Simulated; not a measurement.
A nudged elastic band was laid between two geometries of C₂H₁₁NSi₃ (17 atoms, charge 0, multiplicity 1).

The calculation used RKS PBE-D4/6-31G.

```
movable images  : 9
climbing image  : yes
spring          : 5.0 eV/Å²
optimiser       : quadratic models (default)
start path      : through a guess of the saddle point
force threshold : 0.05 eV/Å
iteration limit : 30
end points      : relaxed
```

First end point:

```xyz
17
Properties=species:S:1:pos:R:3
Si -1.649 -2.010 -0.396
C -0.228 -1.432 0.802
C 0.258 -0.055 0.414
Si 1.566 -0.004 -1.064
N -0.213 0.975 1.040
Si 0.110 2.750 0.812
H -2.026 -3.445 -0.094
H -2.857 -1.118 -0.220
H -1.181 -1.923 -1.835
H 0.581 -2.182 0.752
H -0.644 -1.399 1.824
H 1.018 0.788 -2.232
H 1.906 -1.403 -1.534
H 2.834 0.673 -0.587
H 1.103 3.125 -0.283
H -1.222 3.394 0.504
H 0.623 3.267 2.136
```

Last end point:

```xyz
17
Properties=species:S:1:pos:R:3
Si -1.672 -2.011 -0.258
C -0.123 -1.456 0.782
C 0.306 -0.064 0.381
Si 1.435 0.040 -1.235
N -0.099 0.943 1.086
Si 0.183 2.726 0.868
H -2.002 -3.459 0.041
H -2.856 -1.137 0.085
H -1.377 -1.877 -1.738
H 0.678 -2.198 0.616
H -0.418 -1.457 1.846
H 0.751 0.856 -2.312
H 1.730 -1.342 -1.777
H 2.743 0.719 -0.888
H 0.844 3.216 2.135
H 1.039 3.136 -0.326
H -1.179 3.365 0.735
```

What changes between the two ends?

No bond is made or broken. The dihedral C3–N5–Si6–H15 goes from 0 to -122°. The two ends are copies of one structure, up to a mirror image or an exchange of like atoms.

What energy profile does the band end with?

The forces met the threshold. The highest image is number 5 of 0 to 10, 4.3 kJ/mol above the ends, which have the same energy within 2 meV. A vibrational analysis at the climbing image gives one clearly imaginary mode, 100i cm⁻¹: a first-order saddle point. Limits of this set-up: no polarisation functions.

```
image  path coordinate (Å)  energy (kJ/mol)  dihedral C3–N5–Si6–H15 (°)
    0                 0.00              0.0                           0
    1                 0.54              0.3                         -10
    2                 1.08              1.2                         -22
    3                 1.62              2.5                         -35
    4                 2.16              3.8                         -49
    5                 2.70              4.3                         -62
    6                 3.19              3.8                         -75
    7                 3.69              2.6                         -87
    8                 4.18              1.2                         -99
    9                 4.67              0.3                        -111
   10                 5.17              0.0                        -122
```

What is the geometry of the highest image?


```xyz
17
Properties=species:S:1:pos:R:3:forces:R:3
Si -1.688 -2.014 -0.266 0.01 0.00 0.00
C -0.131 -1.479 0.775 -0.01 0.01 -0.01
C 0.292 -0.081 0.392 0.00 -0.01 0.01
Si 1.434 0.069 -1.205 0.00 0.00 0.00
N -0.123 0.918 1.105 0.00 0.00 0.00
Si 0.189 2.702 0.862 0.00 0.00 0.00
H -2.002 -3.474 -0.012 0.00 0.00 0.00
H -2.875 -1.163 0.120 0.00 0.00 0.00
H -1.408 -1.828 -1.743 0.00 0.00 0.00
H 0.669 -2.217 0.591 0.00 0.00 0.00
H -0.419 -1.496 1.841 0.00 0.00 0.00
H 0.786 1.005 -2.203 0.00 0.00 0.00
H 1.698 -1.267 -1.867 0.00 0.00 0.00
H 2.755 0.682 -0.785 0.00 0.00 0.00
H 1.671 3.023 0.968 0.00 0.00 0.00
H -0.320 3.189 -0.486 0.00 0.00 0.00
H -0.548 3.429 1.956 0.00 0.00 0.00
```

What are the harmonic wavenumbers there?

100i, 41, 69, 101, 109, 132, 201, 264, 349, 388, 461, 504, 536, 576, 605, 619, 652, 678, 719, 815, 838, 862, 879, 885, 887, 889, 894, 895, 900, 1060, 1160, 1179, 1435, 1611, 2068, 2094, 2095, 2104, 2124, 2130, 2132, 2147, 2159, 3002, 3078 cm⁻¹.

Run time: 15 min on 1 thread of Arm Neoverse V1 (shared host), peak memory 0.17 GiB.
